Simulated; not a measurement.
A made-up structure of C2H5OSi (charge +1), singlet:

C1  (-0.863, 1.509, -0.309)
Si2  (0.527, 0.552, -0.656)
C3  (0.565, -1.060, 0.244)
O4  (-0.374, -1.399, 1.044)
H5  (-1.624, 1.160, 0.382)
H6  (-1.045, 2.484, -0.751)
H7  (1.676, 0.792, -1.534)
H8  (1.391, -1.768, 0.118)
H9  (0.782, -1.176, 1.275)
(Å)

It is relaxed with PBE-D4/def2-SVP and then PBE0-D4/def2-TZVP. Atoms count as bonded within 1.22 times the sum of their covalent radii (H–H: 0.88 Å). The end point is not checked to be a true minimum.

**Question.** Does its bonding change? (A judgement: the text doesn't fix the answer.)

**Answer.** By the calculation: Yes. Formed: O4–H9; broken: C3–H9.

Where it ends: The first stage lowers the energy by 3.77 eV in 11 steps. It ends as C₂H₅OSi ([CH2][SiH][CH][OH]), total charge +1:
```csv
atom,x (Å),y (Å),z (Å)
C1,-0.8640,1.5531,-0.3531
Si2,0.5161,0.6217,-0.7964
C3,0.7654,-0.8835,0.2447
O4,-0.0362,-1.1739,1.1978
H5,-1.5037,1.2480,0.4696
H6,-1.1579,2.4677,-0.8586
H7,1.5196,0.8150,-1.8478
H8,1.6040,-1.5666,0.0750
H9,0.1902,-1.9884,1.6806
```

Labels in which every atom is bracketed show which atoms are joined, not bond orders.

For scale, one of the runs: PBE0-D4/def2-TZVP relaxation, 160 basis functions, launched by `dft run in.yaml --threads 2 --pin off --events-out ev --progress --plain --max-ram 4352MiB`. The run took about 29 s on 2 CPU threads of an Arm Neoverse V1 (shared host).
